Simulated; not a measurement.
Initial-state core-level shifts of the curium ion Cm+ when its valence configuration changes from [Rn] 5f7 7s2. Method: Dirac Kohn-Sham, LDA (Slater exchange, Perdew-Wang correlation), spin-unpolarised, spherical densities, finite nucleus; open shells fill j = l - 1/2 first; Fermi nuclear charge, rms radius 5.8153 fm; computed with a radial shooting solver on a logarithmic mesh with Libxc functionals. Shifts are changes of the shell-averaged eigenvalues in eV (positive: less bound); the change of the density at the nucleus, which sets a Mossbauer isomer shift, is in e/bohr^3, on a base of 8.633e+06.

| valence | 2s | 2p | 4d | 5d | density at nucleus |
|---|---|---|---|---|---|
| 5f7 6d1 7s1 | +1.532 | +1.532 | +1.500 | +1.532 | -298.4 |
| 5f5 7s2 7p2 | -16.744 | -16.688 | -17.284 | -16.057 | +635.0 |
| 5f7 7p2 | -2.020 | -2.018 | -2.018 | -2.020 | -489.7 |
| 5f6.5 6d0.5 7s2 | -2.492 | -2.481 | -2.651 | -2.431 | +90.3 |
| 5f7 7s1 7p1 | -1.030 | -1.029 | -1.029 | -1.030 | -237.5 |
| 5f7.5 7s1 7p0.5 | +2.610 | +2.601 | +2.744 | +2.577 | -343.6 |
| 5f6.5 7s2 7p0.5 | -3.873 | -3.862 | -4.012 | -3.800 | +138.6 |
| 5f5.5 7s1.5 7p2 | -12.734 | -12.693 | -13.147 | -12.318 | +309.1 |
| 5f5.5 6d2 7s1 7p0.5 | -7.479 | -7.442 | -7.984 | -7.168 | -17.7 |

Cost: 10 timed runs behind this took 0.26 to 0.29 s of wall time each (median 0.28 s), on one thread (processor not recorded).
